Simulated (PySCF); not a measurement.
Magnetic shielding above rings: a mixed set.

NICS is the negative of the GIAO shielding at a point without a nucleus: at the ring centre (0) and 1 Å above and below it (1); zz is the component along the ring normal. Level: GIAO PBE0/pcSseg-1 (PySCF, non-relativistic, gas phase) on the GFN2-xTB geometries, one conformer each. Atom numbers follow the mapped SMILES.

Question: Order these rings by mean NICS(1)zz, lowest (most negative) first (ppm).
A. ring C4–C5–C6 in `[CH2:1]=[C:2]([CH3:3])[C:4]1=[CH:5][C:6]1=[CH2:7]`
B. ring C3–C4–C5 in `[CH:1]#[C:2][C:3]1=[CH:4][C@H:5]1[CH2:6][CH3:7]`
C. ring C5–C6–C7–C8–C9–C10 in `[CH3:1][P@:2](=[O:3])([O-:4])[CH:5]1[CH2:6][CH2:7][CH2:8][CH2:9][CH2:10]1` (charge -1)
D. ring C7–C8–C9 in `[CH3:1][Si@H:2]1[NH:3][CH2:4][SiH2:5][N:6]1[CH:7]1[CH2:8][CH2:9]1`
E. ring P3–C4–C5–C6–C8 in `[CH2:1]=[CH:2][p:3]1[cH:4][cH:5][c:6]([CH3:7])[c:8]1[CH3:9]`
F. ring C2–C3–C4–C5–C6–C7 in `[CH3:1][c:2]1[cH:3][cH:4][cH:5][cH:6][cH:7]1`
G. ring Si4–C5–N6–C7–Si8–N9 in `[CH3:1]/[CH:2]=[CH:3]\[Si@@H:4]1[CH2:5][NH:6][CH2:7][SiH2:8][NH:9]1`

Answer: F (-28.8), D (-21.2), B (-14.4), A (-12.3), E (-8.9), C (3.1), G (5.5).

```json
{"SMILES": "Cc1ccccc1", "ring": "6-membered carbocycle; formal bonds all aromatic", "NICS(0)": "-8.6", "NICS(1)": "-11.3", "NICS(1)zz": "-28.8", "HOMA": "1.00", "rms pucker (Å)": "0.00", "ring atoms with four or more neighbours": "0"}
{"SMILES": "C[Si@H]1NC[SiH2]N1C1CC1", "ring": "3-membered carbocycle; formal bonds all single", "NICS(0)": "-41.2", "NICS(1)": "-8.0", "NICS(1)zz": "-21.2", "HOMA": "–", "rms pucker (Å)": "0.00", "ring atoms with four or more neighbours": "3"}
{"SMILES": "C#CC1=C[C@H]1CC", "ring": "3-membered carbocycle; formal bonds 1 double, 2 single", "NICS(0)": "-30.6", "NICS(1)": "-6.8", "NICS(1)zz": "-14.4", "HOMA": "–", "rms pucker (Å)": "0.00", "ring atoms with four or more neighbours": "1"}
{"SMILES": "C=C(C)C1=CC1=C", "ring": "3-membered carbocycle; formal bonds 1 double, 2 single", "NICS(0)": "-23.7", "NICS(1)": "-8.2", "NICS(1)zz": "-12.3", "HOMA": "0.14", "rms pucker (Å)": "0.00", "ring atoms with four or more neighbours": "0"}
{"SMILES": "C=Cp1ccc(C)c1C", "ring": "5-membered ring with P; bonds drawn aromatic by RDKit's count", "NICS(0)": "-3.9", "NICS(1)": "-5.7", "NICS(1)zz": "-8.9", "HOMA": "0.07", "rms pucker (Å)": "0.04", "ring atoms with four or more neighbours": "0"}
{"SMILES": "C[P@](=O)([O-])C1CCCCC1", "ring": "6-membered carbocycle; formal bonds all single", "NICS(0)": "-2.4", "NICS(1)": "-2.5", "NICS(1)zz": "3.1", "HOMA": "–", "rms pucker (Å)": "0.24", "ring atoms with four or more neighbours": "6"}
{"SMILES": "C/C=C\\[Si@@H]1CNC[SiH2]N1", "ring": "6-membered ring with 2 N and 2 Si; formal bonds all single", "NICS(0)": "0.0", "NICS(1)": "-0.4", "NICS(1)zz": "5.5", "HOMA": "–", "rms pucker (Å)": "0.21", "ring atoms with four or more neighbours": "4"}
```

NICS(0) gives another order. The isotropic NICS(1) gives another order. HOMA uses Krygowski's 1993 parameters; it is left out where a ring has a four-coordinate atom, a triple bond, no multiple bond or a kind of bond without parameters. NICS(1) and NICS(1)zz are means over the two faces.

Timing: 7 timed runs behind this (PBE0/pcSseg-1 NMR shielding; inputs of 15 to 24 atoms) needed 14 s to 2.5 min of wall time each (median 57 s), on one thread of Arm Neoverse V1 or Arm Neoverse V2 (where recorded). Some hosts were shared, so the times are rough.
